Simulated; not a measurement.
Reactions of `C=[CH][GeH2][CH2]F`.

Computed with an electronic-structure code on PBE0-D4/def2-TZVP structures; ΔE is electronic, products minus reactants. CCSD(T)/CBS adds triple-zeta CCSD(T) − MP2 to the extrapolated MP2 energy (def2 sets, frozen cores). This one scheme is used for every species. Functionals use def2-TZVPP. def2 core potentials past Kr. For Br, Ge, I, In, Te outer-core shells are correlated without core-valence functions, which leaves a few kJ/mol of doubt a bond. Scalar relativity is left out up to krypton. Each species was taken in one conformer, which may not be the lowest.

```
                                                                         reaction  PBE0-D4 (kJ/mol)  CCSD/CBS(def2) (kJ/mol)
`C=[CH][GeH2][CH2]F` + `[F][InH][GeH3]` → `F[CH2][GeH2][GeH3]` + `C=[CH][InH][F]`                22                       22
      `C=[CH][GeH2][CH2]F` + `CCCCCCCCCCS` → `F[CH2][GeH2][SH]` + `C=CCCCCCCCCCC`               -82                      -73
            `C=[CH][GeH2][CH2]F` + `[OH][AlH2]` → `C=C[O][AlH2]` + `F[CH2][GeH3]`                42                       55
                         `C=[CH][GeH2][CH2]F` + H₂Te → `FC[TeH]` + `C=[CH][GeH3]`                12                       12
                         `C=[CH][GeH2][CH2]F` + `BBr` → `F[CH2][GeH3]` + `C=CBBr`               -49                      -41
                 `C=[CH][GeH2][CH2]F` + `C=CN=C` → `C=[CH][GeH2][CH]=C` + `C=NCF`               -15                      -20
  `C=[CH][GeH2][CH2]F` + `C[SiH]([SiH3])I` → `C=[CH][GeH2][SiH3]` + `C[SiH](I)CF`               -27                      -29
                             `C=[CH][GeH2][CH2]F` + H–F → `C=CF` + `F[CH2][GeH3]`                52                       66
        `C=[CH][GeH2][CH2]F` + `[OH][GeH3]` → `C=[CH][GeH2][OH]` + `F[CH2][GeH3]`                -6                       -5
       `C=[CH][GeH2][CH2]F` + `[OH][AlH][OH]` → `[OH][AlH][O]CF` + `C=[CH][GeH3]`                 8                       14
```

Task: Give the CCSD(T)/CBS values in the same order. (Best estimate.)

Result: The calculation gave: 21, -75, 56, 10, -41, -19, -28, 68, -5, 15 kJ/mol.

Largest T1 diagnostic: 0.015, for `C=[CH][InH][F]`.

Wall times of runs on species here (2 to 36 atoms): PBE0-D4/def2-TZVPP single point (27 runs), 0.15 to 7 s each on 2 to 11 threads, plus one NVIDIA H100 GPU for 2 of the runs; PBE0-D4/def2-TZVP relaxation (27 runs), 0.76 s to 1.7 min each on 2 to 11 threads, plus one NVIDIA H100 GPU for 4 of the runs; CCSD(T)/def2-TZVPP single point (27 runs), 0.25 s to 5.8 min each on 2 to 11 threads, plus one NVIDIA H100 GPU for 6 of the runs; PBE0-D4/def2-TZVP vibrational analysis (17 runs), 1.2 s to 4.8 min each on 2 to 4 threads. They ran on various AMD EPYC, Arm Neoverse and Intel Xeon processors (where recorded). Some hosts and some GPUs were shared, and the program was a development build.
